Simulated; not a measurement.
The numbers below are computed, except where a source is named.
Hs3+, 105 electrons, occupied as [Rn] 5f14 6d4 7s1. Level of theory: non-relativistic Kohn-Sham, LDA (Slater exchange, Perdew-Wang correlation), spin-unpolarised, spherical densities, point nucleus; relativity is left out, which matters for an element this heavy (a radial shooting solver on a logarithmic mesh with Libxc functionals).

Normalised radial functions P(r) = r R(r), r in bohr:

| r | 5f |
|---|---|
| 0.0007442 | 0.0000 |
| 0.001017 | 0.0000 |
| 0.001389 | 0.0000 |
| 0.001898 | 0.0000 |
| 0.002592 | 0.0000 |
| 0.003542 | 0.0000 |
| 0.004838 | 0.0000 |
| 0.00661 | 0.0001 |
| 0.009103 | 0.0003 |
| 0.01244 | 0.0008 |
| 0.01699 | 0.0025 |
| 0.02321 | 0.0074 |
| 0.03171 | 0.0209 |
| 0.04332 | 0.0547 |
| 0.05918 | 0.1304 |
| 0.08085 | 0.2739 |
| 0.1104 | 0.4872 |
| 0.1521 | 0.6915 |
| 0.2078 | 0.6719 |
| 0.2839 | 0.2402 |
| 0.3878 | -0.5181 |
| 0.5298 | -1.1500 |
| 0.7238 | -1.2446 |
| 0.9889 | -0.8817 |
| 1.351 | -0.4323 |
| 1.846 | -0.1436 |
| 2.542 | -0.0285 |
| 3.472 | -0.0031 |
| 4.744 | -0.0001 |
| 6.48 | 0.0000 |
| 8.853 | 0.0000 |

5f: eigenvalue -92.181 eV, 1 radial node at r = 0.316 bohr, <r> = 0.761 bohr, 90 % of the charge inside 1.15 bohr.

The calculation behind this took 0.14 s (wall time) on one thread (processor not recorded).
